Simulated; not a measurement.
`BB[SiH2]O` + `[OH][AlH2]` → `BB[O][AlH2]` + `O[SiH3]` at 700 K and 1 bar (cleavage of the B–Si bond).

Computed with an electronic-structure code on PBE0-D4/def2-TZVP structures; ΔE is electronic, products minus reactants. CCSD(T)/CBS adds triple-zeta CCSD(T) − MP2 to the extrapolated MP2 energy (def2 sets, frozen cores). This one scheme is used for every species. One conformer a species, not always the lowest. Close contacts that the SMILES don't draw, and that count in the energies: H···B 1.34 Å in `BB[SiH2]O`.

```json
{"species": "`BB[SiH2]O`", "CCSD(T)/CBS energy (Eh)": "-417.43624", "H − E (kJ/mol)": "245.4", "S (J/(mol·K))": "445.9"}
{"species": "`[OH][AlH2]`", "CCSD(T)/CBS energy (Eh)": "-319.03157", "H − E (kJ/mol)": "111.2", "S (J/(mol·K))": "312.7"}
{"species": "`BB[O][AlH2]`", "CCSD(T)/CBS energy (Eh)": "-369.81813", "H − E (kJ/mol)": "204.5", "S (J/(mol·K))": "445.4"}
{"species": "`O[SiH3]`", "CCSD(T)/CBS energy (Eh)": "-366.69042", "H − E (kJ/mol)": "144.6", "S (J/(mol·K))": "321.7"}
```

H − E and S are ideal-gas, rigid-rotor, harmonic terms from PBE0-D4/def2-TZVP, for one conformer and one mirror image of each species. 1 Eh = 2625.50 kJ/mol, R = 8.31446 J/(mol·K).

**Question.** By hand: ΔE, ΔH, ΔS and ΔG.

**Answer.** ΔE = (-369.81813) + (-366.69042) − (-417.43624) − (-319.03157) = -0.04074 Eh = -107.0 kJ/mol. Δ(H − E) = 204.5 + 144.6 − 245.4 − 111.2 = -7.5, so ΔH = -114.5 kJ/mol. ΔS = 445.4 + 321.7 − 445.9 − 312.7 = 8.5 J/(mol·K). ΔG = -114.5 − 700 × (8.5)/1000 = -120.5 kJ/mol.

**Question.** By hand: the equilibrium constant, and the temperature at which ΔG would vanish if ΔH and ΔS stayed fixed.

**Answer.** log₁₀ K = −ΔG/(RT ln 10) = 9.0. ΔH and −TΔS have one sign here, so there is no such temperature.

The number of gas molecules stays the same, so ΔS is small and ΔH decides. A doubt of 5 kJ/mol in ΔE shifts log₁₀ K by 0.4 here. Other conformers and mirror images would add mixing entropy, several J/(mol·K) or more a flexible species. These are equilibria of isolated gas molecules and say nothing of rates. Largest T1 diagnostic: 0.014 (customary marks: 0.02 for closed shells, 0.045 for open ones).

ΔS is within the doubt of such terms, so its sign, and with it that verdict, could turn.

Wall times of runs on species here (5 to 10 atoms): PBE0-D4/def2-TZVP relaxation (4 runs), 2.9 to 35 s each; PBE0-D4/def2-TZVP vibrational analysis (4 runs), 22 s to 1.9 min each. They ran on 2 threads of Arm Neoverse V1 or Arm Neoverse V2 (where recorded). Some hosts were shared, so the times are rough. The program was a development build.
